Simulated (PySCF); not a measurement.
Job file and geometry (Å, from GFN2-xTB) of an NMR shielding run on `CC(=O)O[SiH2][As]([SiH3])[SiH3]`, C₂H₁₁AsO₂Si₃, GIAO PBE0/pcSseg-1 NMR shielding, non-relativistic, gas phase in PySCF 2.14.0, density-fitted response routines; density fitting, a coarse starting grid and PySCF grid level 2 are the driver's defaults:

```
$ OMP_NUM_THREADS=1 python probes_run.py task.json out

{"job": {"kind": "nmr", "xc": "PBE0", "basis": "pcSseg-1"}, "charge": 0, "multiplicity": 1}
C      3.716274     0.170255     0.017138
C      2.230949     0.004240    -0.168587
O      1.649410     0.288693    -1.187818
O      1.631205    -0.484845     0.889567
Si     0.006752    -0.890848     1.007514
As    -1.123300    -0.590378    -0.968857
Si    -1.406404     1.720574    -0.898193
Si    -3.195242    -1.172547    -0.082110
H      4.132220     0.739737    -0.808111
H      4.176909    -0.815227     0.049299
H      3.914746     0.666010     0.963835
H     -0.327803    -0.095512     2.200357
H      0.150401    -2.295767     1.415014
H     -1.727639     2.232491     0.449578
H     -0.226779     2.448029    -1.369359
H     -2.540091     2.089713    -1.762636
H     -4.267683    -0.965805    -1.063646
H     -3.586263    -0.442779     1.135078
H     -3.217466    -2.596782     0.280623
```

**Question.** What does the program print?

**Answer.** 
```
coarse grid: 74480 points
cycle   1  E = -3336.3393012139  dE =  5.204e-02  |g| = 1.151e+00  |ddm| = 4.067e+00
cycle   2  E = -3336.0063994635  dE =  3.329e-01  |g| = 1.689e+00  |ddm| = 1.894e+00
cycle   3  E = -3336.4904451413  dE = -4.840e-01  |g| = 3.951e-01  |ddm| = 1.508e+00
cycle   4  E = -3336.5148090294  dE = -2.436e-02  |g| = 1.422e-01  |ddm| = 3.220e-01
cycle   5  E = -3336.5180506436  dE = -3.242e-03  |g| = 3.716e-02  |ddm| = 1.083e-01
cycle   6  E = -3336.5182786779  dE = -2.280e-04  |g| = 6.513e-03  |ddm| = 2.780e-02
cycle   7  E = -3336.5182879042  dE = -9.226e-06  |g| = 1.561e-03  |ddm| = 7.407e-03
final grid: 152776 points
cycle   8  E = -3336.5183538980  dE =  5.174e-07  |g| = 2.305e-03  |ddm| = 4.970e-03
cycle   9  E = -3336.5183514841  dE =  2.414e-06  |g| = 4.238e-03  |ddm| = 6.024e-03
cycle  10  E = -3336.5183551200  dE = -3.636e-06  |g| = 5.834e-04  |ddm| = 3.518e-03
cycle  11  E = -3336.5183551988  dE = -7.875e-08  |g| = 8.230e-05  |ddm| = 5.869e-04
cycle  12  E = -3336.5183551996  dE = -8.167e-10  |g| = 1.372e-05  |ddm| = 5.616e-05
converged SCF energy = -3336.5183551996

GIAO shielding tensors (ppm)
atom      isotropic    diamagn.    paramagn.     s11        s22        s33       span
  0 C      161.993     249.435     -87.443    138.103    153.861    194.013     55.911
  1 C        9.365     250.427    -241.061    -89.397     43.257     74.236    163.633
  2 O     -122.503     409.147    -531.650   -406.332   -207.180    246.002    652.334
  3 O      143.139     404.261    -261.122     14.852    180.515    234.052    219.200
  4 Si     350.291     882.090    -531.799    293.236    356.066    401.571    108.335
  5 As    2107.156    2882.925    -775.769   1963.064   2141.730   2216.675    253.611
  6 Si     421.305     880.920    -459.615    375.430    410.297    478.187    102.757
  7 Si     442.028     880.064    -438.036    408.530    431.621    485.931     77.400
  8 H       29.860      27.385       2.476     25.426     28.631     35.524     10.098
  9 H       29.461      26.936       2.525     25.982     27.991     34.411      8.430
 10 H       29.626      28.225       1.402     25.684     28.754     34.441      8.757
 11 H       26.194      31.273      -5.080     21.730     25.402     31.449      9.720
 12 H       26.195      30.809      -4.614     21.322     25.265     31.999     10.678
 13 H       27.451      30.000      -2.549     23.646     25.042     33.666     10.019
 14 H       27.388      30.075      -2.687     22.723     25.999     33.443     10.720
 15 H       27.453      29.570      -2.118     23.182     24.943     34.233     11.051
 16 H       27.768      28.692      -0.924     23.648     24.952     34.704     11.056
 17 H       27.925      28.624      -0.699     23.581     25.744     34.451     10.870
 18 H       27.878      28.828      -0.950     23.585     25.207     34.842     11.257
```

Relativistic effects, spin–orbit coupling among them, are left out; they matter for As and for the light atoms bonded to it.

Size and cost of the density-fitted run: 236 basis functions, 100 s wall time on 1 thread of an Arm Neoverse N1, shared host; peak memory 1.1 GiB.
